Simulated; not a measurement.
`C[NH][AlH][SiH3]` and `C[NH][AlH][F]` differ in one atom or group.

PBE0-D4/def2-TZVP geometries, multiplicity 1. Each molecule was computed in one conformer, which needn't be the lowest.

```tsv
property	`C[NH][AlH][SiH3]`
HOMO energy (PBE/def2-TZVPP) / eV	-5.73
HOMO–LUMO gap (B3LYP/def2-TZVPP) / eV	5.46
ideal-gas entropy at 298 K and 1 bar (rigid rotor, harmonic PBE0-D4/def2-TZVP) / J/(mol·K)	364
size of the dipole moment (B3LYP/def2-TZVPP) / D	1.61
zero-point energy (PBE0-D4/def2-TZVP) / kJ/mol	225.1
HOMO energy (PBE0/def2-TZVPP) / eV	-6.98
```

(1) Give the same properties after the change, and the shifts. (Estimate.)

Results:

(1) Computed: 
| property | `C[NH][AlH][F]` | shift |
| --- | --- | --- |
| HOMO energy (PBE/def2-TZVPP) / eV | -5.72 | 0.01 |
| HOMO–LUMO gap (B3LYP/def2-TZVPP) / eV | 6.39 | 0.93 |
| ideal-gas entropy at 298 K and 1 bar (rigid rotor, harmonic PBE0-D4/def2-TZVP) / J/(mol·K) | 317 | -47 |
| size of the dipole moment (B3LYP/def2-TZVPP) / D | 2.12 | 0.51 |
| zero-point energy (PBE0-D4/def2-TZVP) / kJ/mol | 167.6 | -57.5 |
| HOMO energy (PBE0/def2-TZVPP) / eV | -7.04 | -0.06 |

With PBE0 the HOMO falls by 0.06 eV and the LUMO rises by 0.93 eV, so the gap widens by about 0.99 eV. PBE moves the HOMO by 0.01 eV and ωB97M-V by -0.07 eV. The zero-point energy changes by -57.5 kJ/mol with -9 modes. Dipoles are sizes alone; their direction can turn. Modes under 60 cm⁻¹, often nearly free rotors, make the harmonic entropy too high.

Positive LUMOs are unbound, so they and the gaps depend on the basis.

B3LYP here is the variant with VWN-RPA as its local correlation; programs differ in this.

Wall times of runs on species here (9 to 12 atoms): PBE0-D4/def2-TZVPP single point (2 runs), 3 to 3.6 s each; B97M-V/def2-TZVPP single point (2 runs), 7 to 12 s each; wB97M-V/def2-TZVPP single point (2 runs), 8.5 to 13 s each; PBE0-D4/def2-TZVP relaxation (2 runs), 27 to 68 s each; PBE0-D4/def2-TZVP vibrational analysis (2 runs), 2.2 to 2.3 min each. They ran on 2 to 4 threads of Intel Xeon Platinum 8375C (where recorded). Some hosts were shared with other jobs. The program was a development build.
